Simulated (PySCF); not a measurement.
**Assigning NMR signals**

Geometry (Å), atoms numbered from 1 in this order:
```xyz
21

C    -0.7849   -1.8098   -0.7231
C    -1.3138   -1.2026    0.3489
C    -2.7155   -1.4535    0.8249
Si   -0.3160    0.0766    1.2895
C     1.3765    0.1755    0.5782
C     2.4928    0.2776    0.0835
Si    4.1726    0.4359   -0.6384
S    -1.2710    1.9895    1.1660
C    -1.2424    2.2056   -0.6439
H    -1.3608   -2.5406   -1.3048
H     0.2379   -1.6080   -1.0569
H    -2.7182   -1.8761    1.8439
H    -3.2850   -0.5110    0.8791
H    -3.2525   -2.1509    0.1639
H    -0.2429   -0.2188    2.7486
H     4.4345   -0.7214   -1.5427
H     5.1841    0.4518    0.4571
H     4.2599    1.7048   -1.4177
H    -1.7389    1.3683   -1.1545
H    -0.2102    2.3007   -1.0095
H    -1.7875    3.1336   -0.8614
```

- structure optimised with PBE0-D3(BJ)/def2-SVP
- shielding tensors at B3LYP/pcSseg-1 (GIAO)
- run in PySCF
- a single conformation, equivalent nuclei averaged, non-relativistic Hamiltonian, isolated molecule

References, each an isolated molecule treated in the same way: TMS for ¹³C, ¹H.

(1) Assign these signals to the numbered atoms. ¹³C{¹H} NMR (computed): δ 148.5 (C), 139.8 (CH2), 117.0 (C), 112.2 (C), 23.6 (CH3), 13.0 (CH3).

(2) Assign these signals to the numbered atoms. ¹H NMR (500 MHz, computed): δ 6.05 (m, 1H), 6.03 (m, 1H), 4.91 (s, 1H), 4.13 (s, 3H), 1.94 (s, 3H), 1.89 (s, 3H).

Answers

(1) 
| δ (ppm) | atoms | environment | reason |
| --- | --- | --- | --- |
| 148.5 | C2 | fully substituted alkene carbon | the olefinic region |
| 139.8 | C1 | terminal =CH2 carbon | the olefinic region |
| 117.0 | C5 | alkyne carbon | – |
| 112.2 | C6 | alkyne carbon | – |
| 23.6 | C3 | allylic methyl carbon | aliphatic region, no heteroatom directly attached |
| 13.0 | C9 | methyl carbon bonded to S | – |

(2) 
6.05 → H11, hydrogen on a terminal =CH2 carbon: olefinic region
6.03 → H10, hydrogen on a terminal =CH2 carbon
4.91 → H15, hydrogen on a silicon bonded to 2 C, S
4.13 → H16/H17/H18, hydrogen on a silicon bonded to C
1.94 → H12/H13/H14, hydrogen on an allylic methyl carbon: allylic position
1.89 → H19/H20/H21, hydrogen on a methyl carbon bonded to S

H11 and H10; H12/H13/H14 and H19/H20/H21 lie closer than the usual error of such a calculation, so a measured spectrum could show them in the other order.

Shifts are as computed. Against solution values, carbons near 30 ppm lie about +2 ppm off and those near 130 ppm about +6 ppm. Of 1313 compounds with measured shifts, 239 miss one by over three times the rms of a fit or turn the order of signals round; such compounds aren't used in these exercises. No couplings were computed; multiplicities are counted from neighbouring protons, with m where these are inequivalent, close in shift, in a saturated or five-membered ring or joined by F or P, and br s for small geminal =CH2 splittings.

The B3LYP/pcSseg-1 NMR shielding run behind this (21 atoms in its input) took 83 s of wall time on one thread of Arm Neoverse N1, with a peak memory of 1.3 GiB. The host was shared with other jobs, which can slow a run.
